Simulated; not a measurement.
Exchange energies: the exact (Fock) value of the Kohn-Sham orbitals and density-functional approximations, in hartree. Species: Zr4+ [Kr]; Ag [Kr] 4d10 5s1; Li2+ 1s1; Og [Rn] 5f14 6d10 7s2 7p6; Tc2+ [Kr] 4d5. Method: non-relativistic Kohn-Sham, exchange-only PBE, spin-polarised, spherical densities, point nucleus; computed with a radial shooting solver on a logarithmic mesh with Libxc functionals. Every spin shell is full or empty, so the densities are truly spherical. Functionals are evaluated on that one density, not self-consistently.

functional      Zr4+        Ag       Li2+        Og      Tc2+
exact       -109.411  -143.808  -0.930964  -645.688  -123.996
LDA          -103.52   -136.73   -0.79916   -624.89   -117.56
PBE          -108.91   -143.27   -0.91294   -643.38   -123.44
RPBE         -109.17   -143.56   -0.92868   -643.92   -123.72
WC           -108.34   -142.61   -0.89458   -642.07   -122.84
SOGGA        -106.67   -140.53   -0.87104   -635.52   -120.99
G96          -109.75   -144.37   -0.92821   -648.57   -124.39
SCAN         -109.66   -144.12   -0.93170   -645.13   -124.24
MS2          -108.87   -143.06   -0.93196   -641.07   -123.34
MVS          -109.44   -143.95   -0.93179   -645.54   -124.06

Timing: 5 timed runs behind this took 0.03 to 0.26 s of wall time each (median 0.14 s), on one thread (processor not recorded).
